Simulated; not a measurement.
Isolated molecules relaxed with PBE0-D4/def2-TZVP; ΔE leaves out vibrations. CCSD(T)/CBS adds triple-zeta CCSD(T) − MP2 to the extrapolated MP2 energy (def2 sets, frozen cores). Functionals use def2-TZVPP. B3LYP here is the variant with VWN-RPA as its local correlation; programs differ in this. Elements past krypton have def2 core potentials. For Te outer-core shells are correlated without core-valence functions, which leaves a few kJ/mol of doubt a bond. One conformer a species, not always the lowest.

Reaction (substitution at a C–Si bond): `C=N[SiH](F)CCl` + H₂Te → `ClC[TeH]` + `C=N[SiH2]F`

| level | ΔE (kJ/mol) | difference from CCSD(T)/CBS |
| --- | --- | --- |
| PBE-D4 | 44.9 | 3.0 |
| PBE0-D4 | 49.2 | 7.3 |
| ωB97X-V | 49.3 | 7.4 |
| ωB97M-V | 51.2 | 9.3 |
| B3LYP | 44.1 | 2.2 |
| HF/def2-TZVPP | 50.6 | 8.7 |
| MP2/def2-TZVPP | 41.2 | -0.7 |
| SCS-MP2/def2-TZVPP | 39.8 | -2.1 |
| CCSD/def2-TZVPP | 48.6 | 6.7 |
| CCSD(T)/def2-TZVPP | 47.0 | 5.1 |
| CCSD(T)/CBS | 41.9 | 0 |

Largest T1 diagnostic among the species: 0.013.

In def2-TZVPP, CCSD(T) changes the Hartree–Fock value by −3.6 kJ/mol (the triples alone add −1.6 kJ/mol) and MP2 changes it by −9.3 kJ/mol. From PBE to PBE0 (25 % exact exchange), in def2-TZVPP and without D4, ΔE moves by +4.3 kJ/mol.

CCSD(T)/CBS has its own doubt, a few kJ/mol and more with outer-core shells, so smaller differences from it don't rank the levels.

Wall-clock times of runs on species here (3 to 11 atoms): PBE-D4/def2-TZVPP single point (4 runs), 0.3 to 2.7 s each on 2 to 4 threads; PBE0-D4/def2-TZVP vibrational analysis (3 runs), 1.5 to 81 s each on 2 threads. They ran on Arm Neoverse V1 or Arm Neoverse V2 (where recorded). Some hosts were shared, so the times are rough. The program was a development build.
